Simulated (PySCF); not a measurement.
What builds the third ionisation energy along the 6p block

All values are computed (PySCF 2.14, energy differences of UHF-based or UKS calculations, no spin-orbit coupling). Each column adds one step, in eV (sums use unrounded values): valence MP2, valence CCSD, valence triples, then the next inner shell at CCSD(T) (Pb 5s 5p 5d, Bi 5s 5p 5d, Po 5s 5p 5d, At 5s 5p 5d, Rn 5s 5p 5d). References (NIST) marked * lie between the lowest fine-structure levels; the others compare directly ((s) semi-empirical, (t) theoretical).

| element | UHF | + MP2 | + CCSD | + (T) | + inner shell | sum | reference |
| --- | --- | --- | --- | --- | --- | --- | --- |
| Pb [Xe] 4f14 5d10 6s2 → [Xe] 4f14 5d10 6s1 (def2-TZVPPD with the def2 core potential (60 electrons), ECP) | 29.764 | 0.565 | 0.189 | 0.000 | 1.088 | 31.606 | 31.937 |
| Bi [Xe] 4f14 5d10 6s2 6p1 → [Xe] 4f14 5d10 6s2 (def2-TZVPPD with the def2 core potential (60 electrons), ECP) | 23.041 | 0.192 | 0.054 | 0.010 | 0.147 | 23.444 | 25.571 * |
| Po [Xe] 4f14 5d10 6s2 6p2 → [Xe] 4f14 5d10 6s2 6p1 (def2-TZVPPD with the def2 core potential (60 electrons), ECP) | 25.603 | 0.277 | 0.037 | 0.013 | 0.121 | 26.052 | 27.3 ± 0.7 (s) * |
| At [Xe] 4f14 5d10 6s2 6p3 → [Xe] 4f14 5d10 6s2 6p2 (def2-TZVPPD with the def2 core potential (60 electrons), ECP) | 28.239 | 0.361 | 0.008 | 0.017 | 0.108 | 28.733 | 26.58 ± 0.05 (s) * |
| Rn [Xe] 4f14 5d10 6s2 6p4 → [Xe] 4f14 5d10 6s2 6p3 (def2-TZVPPD with the def2 core potential (60 electrons), ECP) | 27.539 | 0.614 | 0.131 | 0.020 | 0.116 | 28.420 | 29.4 ± 1 (s) * |

What remains against the references is mostly basis incompleteness and, for starred values, spin-orbit coupling.

These are valence bases, so the inner-shell step is incomplete.
